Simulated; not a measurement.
Values are calculated unless marked as measured or tabulated.
All-electron atom: Md2+ in [Rn] 5f12 7p1 (not the ground configuration).

Code: a radial shooting solver on a logarithmic mesh with Libxc functionals. Model: scalar-relativistic Kohn-Sham, PBE, spin-polarised, spherical densities, finite nucleus; open shells are filled with parallel spins first (spin-orbit coupling, left out, can overturn this in heavy ions); Fermi nuclear charge, rms radius 5.89 fm (estimated from 0.836 A^(1/3) + 0.57 fm).

Energy parts (eV):
| part | energy |
|---|---|
| total | -968922.47 |
| kinetic | 1190469.07 |
| electron-nucleus | -2497828.05 |
| Hartree | 353677.27 |
| exchange-correlation | -15240.76 |

Orbitals (lengths in bohr, moments of r in powers of bohr; <r^-3> diverges for s and p1/2):
orbital  occ.  eigenvalue (eV)      <r^2>       <r^4>  <r^-3>
1s up       1        -146233.5  0.0001988   1.171e-07       -
1s down     1        -146233.5  0.0001988   1.171e-07       -
2s up       1        -28393.50   0.002931  0.00001525       -
2s down     1        -28393.48   0.002931  0.00001525       -
2p up       3        -22721.07   0.002774  0.00001547   71450
2p down     3        -22721.05   0.002774  0.00001547   71450
3s up       1        -7392.515    0.01883   0.0005362       -
3s down     1        -7392.205    0.01883   0.0005362       -
3p up       3        -5850.528    0.02105   0.0006937   17990
3p down     3        -5850.196    0.02105   0.0006937   17990
3d up       5        -4700.598    0.01770   0.0005440    1817
3d down     5        -4700.334    0.01770   0.0005439    1817
4s up       1        -1997.285    0.08519     0.01034       -
4s down     1        -1997.087    0.08519     0.01034       -
4p up       3        -1495.552     0.1023     0.01517    4968
4p down     3        -1495.388     0.1023     0.01516    4967
4d up       5        -1057.328     0.1105     0.01860   465.6
4d down     5        -1057.143     0.1105     0.01859   465.5
4f up       7        -617.0694     0.1040     0.01866   107.7
4f down     7        -616.7737     0.1040     0.01864   107.7
5s up       1        -478.2757     0.3457      0.1665       -
5s down     1        -477.3718     0.3453      0.1661       -
5p up       3        -316.9489     0.4480      0.2849    1293
5p down     3        -315.8103     0.4474      0.2842    1296
5d up       5        -166.1499     0.6019      0.5428   102.2
5d down     5        -164.8528     0.6013      0.5425   102.4
5f up       7         -29.0304      1.291       3.413   12.94
5f down     5         -27.7733      1.308       3.533   12.87
6s up       1         -84.7905      1.647       3.893       -
6s down     1         -83.6779      1.656       3.937       -
6p up       3         -46.9616      2.629       10.33   200.9
6p down     3         -46.1399      2.647       10.47   198.2
7p up       1         -12.7560      17.59       438.5   25.20

The highest occupied level is 7p up at -12.756 eV. The electron density at the nucleus is 1.496e+07 e/bohr^3 (large components only). The density falls to 0.001 e/bohr^3 at r = 4.58 bohr. The spin density at the nucleus is -9.36 e/bohr^3 (1s -0.37, 2s -1.55, 3s -11.97, 4s 11.46, 5s -36.92, 6s 29.99). Spin moment in Bohr magnetons: 3.

Cost: the calculation behind this took 0.36 s on one thread (processor not recorded).
